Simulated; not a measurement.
Reactions of C2H6BFSi, SMILES `BC1C[SiH]1F`.

Program: an electronic-structure code. Geometries: PBE0-D4/def2-TZVP. ΔE: electronic, gas phase. CCSD(T)/CBS is the MP2 limit (def2-TZVPP, def2-QZVPP) plus CCSD(T) − MP2 in def2-TZVPP, frozen cores. This one scheme is used for every species, atoms too. DFT in def2-TZVPP. Open shells (•) are unrestricted, without spin–orbit coupling. Spin–orbit coupling would lower the free atoms: a little for B, C, F, Si. For Ge outer-core shells are correlated without core-valence functions, so the limit isn't a true one: a few kJ/mol of doubt a bond, and 10 to 20 or more in all where bonds break to atoms. Scalar relativity is left out up to krypton. One conformer a species, not always the lowest. Close contacts that the SMILES don't draw, and that count in the energies: O···B 1.73 Å in `BC(=O)CO`.

```
                                                              reaction  CCSD/CBS(def2) (kJ/mol)  B2PLYP (kJ/mol)  CCSD(T)/CBS(def2) (kJ/mol)
    `B[C@@H]1C[Si@@H]1F` + `CN[SiH2]F` → `BN(C)[SiH2]F` + `F[SiH]1CC1`                      -85              -85                         -84
                `B[C@@H]1C[Si@@H]1F` + HCl → `B[C@H]1C[Si@H]1Cl` + H–F                       33               38                          29
                    `B[C@@H]1C[Si@@H]1F` → B• + 2 C• + F• + 6 H• + Si•                     4137             4162                        4194
            `B[C@@H]1C[Si@@H]1F` + `O=CCO` → `BC(=O)CO` + `F[SiH]1CC1`                       50               49                          50
                       `B[C@@H]1C[Si@@H]1F` + H₂ → `BC1C[SiH2]1` + H–F                       90               95                          89
`B[C@@H]1C[Si@@H]1F` + `O[CH2][GeH3]` → `BO[CH2][GeH3]` + `F[SiH]1CC1`                      -99             -104                         -97
```

Largest T1 diagnostic: 0.014, for `BC(=O)CO`.

Wall-clock times of runs on species here (2 to 12 atoms): CCSD(T)/def2-QZVPP single point (3 runs), 0.15 to 0.95 s each on 2 threads; MP2/def2-QZVPP single point (10 runs), 9.5 to 35 s each on 2 to 4 threads; PBE0-D4/def2-TZVP relaxation (13 runs), 0.15 to 58 s each on 2 to 4 threads; PBE0-D4/def2-TZVP vibrational analysis (10 runs), 0.15 s to 3.2 min each on 2 to 4 threads. They ran on various AMD EPYC, Arm Neoverse and Intel Xeon processors (where recorded). Some hosts were shared with other jobs. The program was a development build.
